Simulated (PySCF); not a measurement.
**²⁹Si chemical shifts**

How the numbers were obtained: structure optimised with GFN2-xTB, σ from GIAO-PBE0/pcSseg-1, in PySCF 2.14 (no solvent, a single conformation, non-relativistic, one averaged value for each set of equivalent atoms).

Shieldings were converted by a linear fit to measured shifts: ²⁹Si (scatter 8.9 ppm rms, 25.8 ppm with the 6 outliers that the fit left out vs TMS, solution or neat liquid). Occasional misses reach two or three times the rms, and more in compound classes unlike the fitted ones.

Give the ²⁹Si shifts of `FCC(F)(F)CN[SiH2][SiH3]`, `C=CC/C=C(/[SiH2]F)SC`, `C[C@@H]1[C@H](F)[C@@]12[SiH2]CCS2`, `C[C@@H]1[C@@H](F)[C@]12CC[SiH2]S2`, `[SiH3]CC[SiH2]P([SiH3])[SiH3]`, `F[C@@H]1[C@@H]([SiH3])[C@]12CCCS2`, `C=C(C)C[SiH2][SiH2][SiH2]Cl`, `C[Si@@H]([SiH3])NCC(F)(F)F`, `CN(C)[SiH2][SiH2]C(F)(F)F`, `C[Si@](N)(C[SiH3])C(F)(F)F`.

## Answers


```tsv
compound	environment	δ (ppm)
[F:1][CH2:2][C:3]([F:4])([F:5])[CH2:6][NH:7][SiH2:8][SiH3:9]	Si8: silicon bonded to N, Si, 2 H	-42.3
[F:1][CH2:2][C:3]([F:4])([F:5])[CH2:6][NH:7][SiH2:8][SiH3:9]	Si9: silicon bonded to Si, 3 H	-107.1
C=CC/C=C(/[SiH2]F)SC	silicon bonded to C, F, 2 H	-17.0
C[C@@H]1[C@H](F)[C@@]12[SiH2]CCS2	silicon bonded to 2 C, 2 H, in a 5-membered ring	-16.7
C[C@@H]1[C@@H](F)[C@]12CC[SiH2]S2	silicon bonded to C, S, 2 H, in a 5-membered ring	-19.6
[SiH3:1][CH2:2][CH2:3][SiH2:4][P:5]([SiH3:6])[SiH3:7]	Si4: silicon bonded to C, P, 2 H	-35.7
[SiH3:1][CH2:2][CH2:3][SiH2:4][P:5]([SiH3:6])[SiH3:7]	Si1: silicon bonded to C, 3 H	-61.8
[SiH3:1][CH2:2][CH2:3][SiH2:4][P:5]([SiH3:6])[SiH3:7]	Si6/7: silicon bonded to P, 3 H (×2)	-73.8
F[C@@H]1[C@@H]([SiH3])[C@]12CCCS2	silicon bonded to C, 3 H	-65.0
[CH2:1]=[C:2]([CH3:3])[CH2:4][SiH2:5][SiH2:6][SiH2:7][Cl:8]	Si7: silicon bonded to Cl, Si, 2 H	-29.8
[CH2:1]=[C:2]([CH3:3])[CH2:4][SiH2:5][SiH2:6][SiH2:7][Cl:8]	Si5: silicon bonded to C, Si, 2 H	-64.5
[CH2:1]=[C:2]([CH3:3])[CH2:4][SiH2:5][SiH2:6][SiH2:7][Cl:8]	Si6: silicon bonded to 2 Si, 2 H	-108.8
[CH3:1][Si@@H:2]([SiH3:3])[NH:4][CH2:5][C:6]([F:7])([F:8])[F:9]	Si2: silicon bonded to C, N, Si, H	-24.3
[CH3:1][Si@@H:2]([SiH3:3])[NH:4][CH2:5][C:6]([F:7])([F:8])[F:9]	Si3: silicon bonded to Si, 3 H	-109.0
[CH3:1][N:2]([CH3:3])[SiH2:4][SiH2:5][C:6]([F:7])([F:8])[F:9]	Si4: silicon bonded to N, Si, 2 H	-37.5
[CH3:1][N:2]([CH3:3])[SiH2:4][SiH2:5][C:6]([F:7])([F:8])[F:9]	Si5: silicon bonded to C, Si, 2 H	-70.3
[CH3:1][Si@:2]([NH2:3])([CH2:4][SiH3:5])[C:6]([F:7])([F:8])[F:9]	Si2: silicon bonded to 3 C, N	-10.0
[CH3:1][Si@:2]([NH2:3])([CH2:4][SiH3:5])[C:6]([F:7])([F:8])[F:9]	Si5: silicon bonded to C, 3 H	-68.5
```

Cost: 10 timed runs behind this (PBE0/pcSseg-1 NMR shielding; inputs of 19 to 22 atoms) took 45 s to 1.9 min of wall time each (median 54 s), on one thread of various Arm Neoverse processors. The hosts were shared with other jobs, which can slow a run.
